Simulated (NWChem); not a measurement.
System: C4H12NSi, doublet; SMILES C[N][Si](C)(C)C

```xyz
18

C      0.0524    -2.4442     0.0017
N     -0.7039    -1.2498     0.0006
Si    -0.0618     0.3923     0.0000
C      1.8231     0.4715     0.0026
C     -0.7500     1.2228     1.5398
C     -0.7463     1.2203    -1.5429
H      1.1582    -2.3516     0.0071
H     -0.2325    -3.0637    -0.8735
H     -0.2414    -3.0688     0.8701
H      2.1661     1.5190     0.0030
H      2.2529    -0.0164    -0.8871
H      2.2503    -0.0161     0.8936
H     -0.3646     0.7511     2.4572
H     -0.4728     2.2890     1.5647
H     -1.8481     1.1504     1.5568
H     -0.3598     0.7465    -2.4587
H     -1.8445     1.1488    -1.5616
H     -0.4683     2.2863    -1.5695
```
Atoms are numbered in this order, from 1.

All runs: NWChem. Spin-unrestricted. Structure relaxed at the PBE0/def2-SVP, spin-unrestricted level. Not confirmed as a minimum by frequencies. No stability test was run on the SCF state. B3LYP is NWChem's, with the RPA form of VWN correlation. Level: B3LYP/def2-SVP with SMD (1 M gas to 1 M solution), gas-phase geometry. Reactions with the solvent are ignored.

```csv
solvent,dielectric constant,solvation free energy (kcal/mol),cavity-dispersion-structure term (kcal/mol),dipole in solution (D)
water,78.4,-0.1,3.6,1.63
acetonitrile,35.7,-2.8,0.9,1.62
ethanol,24.9,-3.1,0.6,1.61
1-octanol,9.86,-2.4,1.0,1.57
benzene,2.27,-2.5,-0.5,1.37
ethylene glycol,40.2,-0.2,3.5,1.62
```
